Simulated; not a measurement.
Hs2+, 106 electrons, occupied as [Rn] 5f14 6d5 7s1.

Calculated with a radial shooting solver on a logarithmic mesh with Libxc functionals: Dirac Kohn-Sham, LDA (Slater exchange, VWN5 correlation), spin-unpolarised, spherical densities, point nucleus; open shells fill j = l - 1/2 first.

Energy parts (hartree):
| part | energy |
|---|---|
| total | -42942.9667 |
| kinetic | 59949.6287 |
| electron-nucleus | -117679.1798 |
| Hartree | 15419.5381 |
| exchange-correlation | -632.9538 |

Orbitals (lengths in bohr, moments of r in powers of bohr; r(max) is where P^2 peaks):
\begin{tabular}{lrrrr}
orbital & occ. & eigenvalue (hartree) & r(max) & small-component weight \\ \hline
1s1/2 & 2 & -6408.645 & 0.005749 & 1.90e-01 \\
2s1/2 & 2 & -1279.835 & 0.03697 & 4.63e-02 \\
2p1/2 & 2 & -1238.733 & 0.02478 & 4.64e-02 \\
2p3/2 & 4 & -913.2314 & 0.03613 & 3.59e-02 \\
3s1/2 & 2 & -339.4224 & 0.1060 & 1.62e-02 \\
3p1/2 & 2 & -321.0992 & 0.09705 & 1.61e-02 \\
3p3/2 & 4 & -243.0206 & 0.1192 & 1.30e-02 \\
3d3/2 & 4 & -216.6021 & 0.09031 & 1.29e-02 \\
3d5/2 & 6 & -202.7110 & 0.09581 & 1.22e-02 \\
4s1/2 & 2 & -95.14455 & 0.2349 & 6.23e-03 \\
4p1/2 & 2 & -86.60109 & 0.2298 & 6.12e-03 \\
4p3/2 & 4 & -64.68043 & 0.2708 & 4.90e-03 \\
4d3/2 & 4 & -51.99131 & 0.2568 & 4.68e-03 \\
4d5/2 & 6 & -48.33443 & 0.2675 & 4.43e-03 \\
4f5/2 & 6 & -31.62697 & 0.2198 & 4.08e-03 \\
4f7/2 & 8 & -30.56794 & 0.2243 & 3.97e-03 \\
5s1/2 & 2 & -24.11470 & 0.4705 & 2.31e-03 \\
5p1/2 & 2 & -20.44232 & 0.4772 & 2.19e-03 \\
5p3/2 & 4 & -14.33243 & 0.5558 & 1.70e-03 \\
5d3/2 & 4 & -9.16408 & 0.5785 & 1.46e-03 \\
5d5/2 & 6 & -8.28768 & 0.6015 & 1.36e-03 \\
6s1/2 & 2 & -4.54144 & 0.9528 & 6.29e-04 \\
6p1/2 & 2 & -3.31917 & 1.012 & 5.33e-04 \\
5f5/2 & 6 & -2.32884 & 0.6649 & 9.12e-04 \\
6p3/2 & 4 & -2.18546 & 1.217 & 3.58e-04 \\
5f7/2 & 8 & -2.16356 & 0.6787 & 8.72e-04 \\
6d3/2 & 4 & -0.88960 & 1.519 & 1.88e-04 \\
7s1/2 & 1 & -0.88104 & 2.236 & 1.05e-04 \\
6d5/2 & 1 & -0.80723 & 1.611 & 1.64e-04 \\
\end{tabular}

The highest occupied level is 6d5/2 at -21.966 eV. Summed over all electrons, <r^2> = 61.20 bohr^2, which gives a Langevin (diamagnetic) susceptibility term of -48.5 x 10^-6 cm^3/mol.

Cost: the run behind this needed 0.29 s (wall time) on one thread (processor not recorded).
